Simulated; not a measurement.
`[CH3][SnH]([F])[SiH3]`. Total charge 0; spin multiplicity 1. Sn takes the def2 core potential.

```csv
atom,x (Å),y (Å),z (Å)
C1,-1.4041,-0.2909,-1.3871
Sn2,-0.3121,0.7736,0.1018
F3,0.6521,2.1117,-0.9182
Si4,1.5304,-0.5270,1.3282
H5,-2.0416,-1.0450,-0.9234
H6,-2.0248,0.4129,-1.9416
H7,-0.7103,-0.7777,-2.0719
H8,-1.3380,1.7017,1.1114
H9,0.9069,-1.5804,2.1736
H10,2.4279,-1.1713,0.3355
H11,2.3136,0.3923,2.1917
```

**Question.** List the harmonic frequencies (cm⁻¹, unscaled) at PBE0-D4/def2-TZVP. (Best estimate.)

**Answer.** The calculation gave: 64, 75, 94, 114, 153, 306, 440, 471, 537, 558, 578, 600, 756, 784, 855, 935, 936, 1224, 1448, 1451, 1920, 2217, 2234, 2243, 3067, 3163, 3172.

**Question.** Is this a minimum?

**Answer.** Yes, all 27 modes are real.

**Question.** Give the ideal-gas thermochemistry at 298.15 K and 1 bar (rigid rotor, harmonic oscillator; point group C1, symmetry number 1).

**Answer.** Zero-point energy 181.8 kJ/mol; H(298) − E = 206.7 kJ/mol; entropy 388.6 J/(mol·K), of which translation 174.0, rotation 115.5, vibration 99.1; G(298) − E = 90.8 kJ/mol. Modes under 100 cm⁻¹ are hindered rotations or soft bends, so the harmonic entropy is rough.

**Question.** And at 400, 500, 600, 800 and 1000 K?

**Answer.** 
```
T (K)  H − E (kJ/mol)  S (J/mol/K)  G − E (kJ/mol)
  400           220.4        428.0            49.2
  500           235.7        462.0             4.7
  600           252.3        492.3           -43.1
  800           288.9        544.9          -147.0
 1000           328.9        589.4          -260.5
```

**Question.** Rotational constants (cm⁻¹)?

**Answer.** 0.1374, 0.06605, 0.05351.

Wall times of runs on this molecule (11 atoms): PBE0-D4/def2-TZVP relaxation, 41 s; PBE0-D4/def2-TZVP vibrational analysis, 2.2 min. They ran on 4 threads of AMD EPYC 7B13. The hosts were shared, so the times are rough. The program was a development build.
